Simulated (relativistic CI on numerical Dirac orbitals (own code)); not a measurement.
Electric-dipole lines of Cm13+

Method of calculation: Dirac-Coulomb-Breit CI, orbitals from a KLI potential per configuration, model QED (radiative potential, 1s self-energy scaled to tabulated hydrogen-like ionisation energies), unscaled Slater integrals (own radial code, finite nucleus).

CI space (outside the closed core [Xe] 4f14 5d10): 5f 6s2 6p2, 6s2 6p3, 5f2 6s2 6p, 5f 6s 6p3, 5f 6s2 6p 6d, 5f3 6s 6p, 6s 6p4, 5f2 6s 6p2, 5f2 6s2 6d, 6s2 6p2 6d, 5f 6s 6p2 6d, 5f2 6s2 7s, 5f3 6s2, 5f4 6s, 5f 6p4, 6p5, 6p4 6d. Double excitations out of closed p, d and f shells are left out; levels of such configurations are missing from the list, as are those of other unlisted configurations, and high levels can miss mixing partners.

```tsv
λ vac (nm)	Lower	Upper	A (s⁻¹)	log gf	S velocity/length
26.662	5f 6s2 6p2 2F°_5/2 [1]	5f3 6s 6p 6F_5/2 [199]	3.83e+09	-0.61	1.06
46.995	5f2 6s2 6p 4I°_11/2 [7]	5f2 6s 6p2 2H_9/2 [137]	1.81e+09	-0.22	0.47
47.440	5f2 6s2 6p 2H°_9/2 [21]	5f2 6s 6p2 2F_7/2 [152]	2.96e+09	-0.10	0.54
47.511	5f2 6s2 6p 2I°_13/2 [14]	5f2 6s 6p2 2I_11/2 [147]	2.24e+09	-0.04	0.45
48.914	5f2 6s2 6p 2K°_13/2 [24]	5f2 6s 6p2 2I_11/2 [153]	2.24e+09	-0.02	0.47
48.928	5f2 6s2 6p 4I°_9/2 [3]	5f2 6s 6p2 4H_9/2 [109]	1.33e+09	-0.32	0.56
49.610	5f2 6s2 6p 4D°_7/2 [18]	5f2 6s 6p2 4F_9/2 [146]	1.91e+09	-0.15	0.63
49.657	5f2 6s2 6p 4H°_9/2 [8]	5f2 6s 6p2 4F_9/2 [130]	9.59e+08	-0.45	0.55
50.097	5f2 6s2 6p 2H°_11/2 [23]	5f2 6s 6p2 4H_13/2 [149]	2.18e+09	0.06	0.60
50.127	5f2 6s2 6p 2K°_13/2 [24]	5f2 6s 6p2 4H_13/2 [149]	1.82e+09	-0.02	0.71
50.549	5f2 6s2 6p 4I°_9/2 [3]	5f2 6s 6p2 6I_7/2 [102]	2.45e+09	-0.13	0.43
50.685	5f2 6s2 6p 4G°_5/2 [5]	5f2 6s 6p2 4F_5/2 [118]	1.37e+09	-0.50	0.54
50.713	5f2 6s2 6p 4I°_11/2 [7]	5f2 6s 6p2 4H_11/2 [122]	1.50e+09	-0.16	0.63
50.925	5f2 6s2 6p 4H°_9/2 [8]	5f2 6s 6p2 4H_11/2 [122]	1.09e+09	-0.29	0.59
51.296	5f2 6s2 6p 4G°_11/2 [13]	5f2 6s 6p2 4H_13/2 [133]	2.04e+09	0.05	0.63
51.384	5f2 6s2 6p 4F°_5/2 [11]	5f2 6s 6p2 4F_7/2 [125]	1.36e+09	-0.37	0.62
51.539	5f2 6s2 6p 2I°_13/2 [14]	5f2 6s 6p2 4H_13/2 [133]	1.53e+09	-0.07	0.67
52.041	5f2 6s2 6p 4G°_5/2 [5]	5f2 6s 6p2 4F_3/2 [112]	2.67e+09	-0.36	0.56
52.509	5f2 6s2 6p 4H°_7/2 [6]	5f2 6s 6p2 4H_9/2 [109]	1.37e+09	-0.25	0.63
54.379	5f2 6s2 6p 4H°_7/2 [6]	5f2 6s 6p2 6I_7/2 [102]	9.07e+08	-0.49	0.74
```

Terms are leading LS components. Brackets give the number of a level in order of energy, since labels repeat. The list gives strong lines, with weight on those to low levels, among the lowest 200 of 2122 levels, so that lines to higher ones, which can be the strongest, are missing. Levels whose partners in the same complex of configurations lie outside the list can be far off, and so can their lines. Rates are taken at the computed energies, electric ones in the length gauge. A velocity-to-length ratio far from 1 marks an uncertain rate.

At this charge transitions that keep the count of f electrons are usually good to a few per cent. Terms inside the open d or f shell come out 10 to 20 % too wide with unscaled integrals. Levels and lines within the n = 5 or 6 shells can be off by up to 10 % or somewhat more, and those that change n by about 2 %, since core polarisation is missing. Levels that differ in their count of f electrons can be misplaced by several ten thousand cm⁻¹, since the correlation energy of f electrons is missing or only estimated; rates across such gaps can be off by orders of magnitude.

LS names give the leading component of a level, which can be under half, so a name can repeat, a term be missing and a line seem to break the LS rules.

Time and hardware: the calculation behind this needed 4.5 s on one thread of Intel Xeon Platinum 8488C (Sapphire Rapids). The host was shared with other jobs, which can slow a run.
